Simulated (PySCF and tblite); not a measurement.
C6H6N2O2, numbered as in [CH3:1][C:2](=[O:3])[O:4][c:5]1[cH:6][cH:7][n:8][n:9][cH:10]1.

Level: PBE0-D3(BJ)/pcSseg-1//GFN2-xTB, thermal terms from GFN2-xTB, symmetry numbers and mirror pairs counted. Conformers within 2.5 kcal/mol (GFN2-xTB free energy) were kept, 6 at most. GIAO shieldings: PBE0/pcSseg-1. Shifts are against TMS (¹H), TMS (¹³C), NH3 (¹⁵N) at the same level. Programs: PySCF with density fitting and tblite.

Torsions listed: O3–C2–O4–C5, C2–O4–C5–C6. Of a mirror pair one member is shown.

| conformer | shape | symmetry | E(GFN2) kcal/mol | E(DFT) kcal/mol |
| --- | --- | --- | --- | --- |
| 1 | 2°, 12° | C1 (pair) | 0.00 | 0.00 |
| 2 | -4°, 160° | C1 (pair) | 0.62 | 0.81 |

(1) How much do the weights at 298.15 K and the averaged shift of H6 depend on how the conformers are weighted?

Answers

(1) 
```csv
weighting,1 (%),2 (%),δ (ppm),rms dipole (D)
"DFT energy with thermal terms, symmetry and mirror images (full scheme)",79,21,8.38,4.79
DFT energy with symmetry and mirror images,80,20,8.40,4.78
bare DFT energy,80,20,8.40,4.78
GFN2-xTB energy with symmetry and mirror images,74,26,8.30,4.86
GFN2-xTB free energy,73,27,8.28,4.87
leading conformer alone,100,0,8.74,4.51
equal weights,50,50,7.89,5.16
"full scheme, search stopped after three starts",0,100,7.03,5.73
```

The largest departure from the full scheme, 1.35 ppm, comes with: full scheme, search stopped after three starts.


¹⁵N shifts are against a computed isolated NH3 molecule, about 20 ppm from the liquid.

Conformer gaps in pcSseg-1 on xTB geometries can be 2 kcal/mol off for S=O, P=O and other polar bonds.

Cost: the run behind this (16 atoms in its input) took 54 s on one thread of AMD EPYC 7B13. The host was shared, so the time is rough.
